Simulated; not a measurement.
Reactions of `NPB[SiH3]`.

Gas-phase electronic energies from the program, PBE0-D4/def2-TZVP geometries. CCSD(T)/CBS is the MP2 limit (def2-TZVPP, def2-QZVPP) plus CCSD(T) − MP2 in def2-TZVPP, frozen cores. This one scheme is used for every species, atoms too. DFT in def2-TZVPP. No spin–orbit coupling; open shells (•) take unrestricted orbitals. Spin–orbit coupling would lower the free atoms: a little for B, Si. For Ga outer-core shells are correlated without core-valence functions, so the limit isn't a true one: a few kJ/mol of doubt a bond, and 10 to 20 or more in all where bonds break to atoms. Scalar relativity is left out up to krypton. One conformer a species, not always the lowest.

```
                                                                  reaction  CCSD(T)/CBS(def2) (kcal/mol)
           `NPB[SiH3]` + `F[SiH2]S[SiH3]` → `F[SiH2]B[SiH3]` + `NPS[SiH3]`                          23.0
                `NPB[SiH3]` + `C=[N][AlH2]` → `C=NB[SiH3]` + `N[PH][AlH2]`                          -7.8
`NPB[SiH3]` + `[AlH2][SiH2][SiH3]` → `[SiH3]B[SiH2][SiH3]` + `N[PH][AlH2]`                           7.8
                                   `NPB[SiH3]` → B• + 7 H• + N• + P• + Si•                         804.2
                  `NPB[SiH3]` + `[CH3][AlH2]` → `N[PH][AlH2]` + `CB[SiH3]`                           2.8
                                               `NPB[SiH3]` → `BP(N)[SiH3]`                             ?
                `NPB[SiH3]` + `[CH3][Zn][F]` → `N[PH][Zn][F]` + `CB[SiH3]`                           1.1
       `NPB[SiH3]` + `[F][Zn][GaH2]` → `[SiH3][BH][GaH2]` + `N[PH][Zn][F]`                             ?
```

(1) Fill in the missing values. (Estimate.)

Largest T1 diagnostic: 0.017, for `C=NB[SiH3]`.

## Answers

(1) The calculation gave: `NPB[SiH3]` → `BP(N)[SiH3]`: -7.1 kcal/mol; `NPB[SiH3]` + `[F][Zn][GaH2]` → `[SiH3][BH][GaH2]` + `N[PH][Zn][F]`: +17.6 kcal/mol.

Wall-clock times of runs on species here (5 to 13 atoms): PBE0-D4/def2-TZVPP single point (16 runs), 0.75 to 7.5 s each on 2 to 4 threads; CCSD(T)/def2-QZVPP single point (2 runs), 13 s to 6.2 min each on 2 threads, plus one NVIDIA H100 GPU for one of the runs. They ran on various AMD EPYC, Arm Neoverse and Intel Xeon processors (where recorded). Some hosts and some GPUs were shared with other jobs. The program was a development build.
